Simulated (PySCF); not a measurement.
Several orderings of computed values.

All species are isolated and taken at one optimised geometry, non-relativistic unless stated. Electronic properties by PySCF.

Dipoles, sizes and rotational constants follow the conformer. The torsions of the flexible species, by atom-mapped SMILES:
- `[CH3:1][C@@:2]1([OH:3])[CH2:4][CH2:5][C:6]1[SiH3:7]`: H–O3–C2–C1 -60°
- `[O:1]=[CH:2][C+:3]([Cl:4])[CH:5][SiH3:6]`: O1–C2–C3–Cl4 -90°, C2–C3–C5–Si6 -166°
- `[NH2:1][C:2](=[O:3])[CH2:4][CH:5][Cl:6]`: N1–C2–C4–C5 75°, C2–C4–C5–Cl6 -77°, H–N1–C2–O3 170°, H–N1–C2–O3 6°
- `[CH2:1][S:2](=[O:3])(=[O:4])[CH2:5][CH2:6][CH2:7][F:8]`: C1–S2–C5–C6 -59°, S2–C5–C6–C7 71°, C5–C6–C7–F8 -161°

The conformers of `C[C@@H]1C[CH]C[SiH2]O1` [doublet state] aren't listed.

Question: Rank by isotropic g value, lowest first (unrestricted B3LYP/pcH-1, mean-field spin–orbit at GFN2-xTB geometries).
A. `[CH2]C#Cc1cccs1` [radical]
B. `O[C@]1(C)CC[C]1[SiH3]` [radical]
C. `O=C[C+](Cl)[CH][SiH3]` [radical]
D. `C[C@@H]1C[CH]C[SiH2]O1` [radical]

Answer: B (2.00253), D (2.00291), A (2.00305), C (2.01033).

Question: By how much do the two ends of that ranking differ?

Answer: By 0.00780, between `O=C[C+](Cl)[CH][SiH3]` [charge +1 and doublet state] and `C[C@@]1(O)CC[C]1[SiH3]` [doublet state].

Question: Rank by smallest rotational constant, lowest first (GFN2-xTB).
A. `NC(=O)C[CH]Cl` [radical]
B. `Fc1cccc2cnoc12`
C. `[CH2]C#Cc1cccs1` [radical]
D. `[C@]1(O)(CC[C]1[SiH3])C` [radical]
E. `[CH2]S(=O)(=O)CCCF` [radical]

Answer: C (0.826 GHz), B (0.904 GHz), E (1.008 GHz), D (1.385 GHz), A (1.463 GHz).

Question: By how much do the two ends of that ranking differ?

Answer: By 0.637 GHz, between `NC(=O)C[CH]Cl` [doublet state] and `[CH2]C#Cc1cccs1` [doublet state].

Cost: 7 timed runs behind this (inputs of 11 to 18 atoms) needed 35 s to 2.2 min of wall time each (median 65 s), on one thread of various Arm Neoverse and Intel Xeon processors. The hosts were shared, so the times are rough.
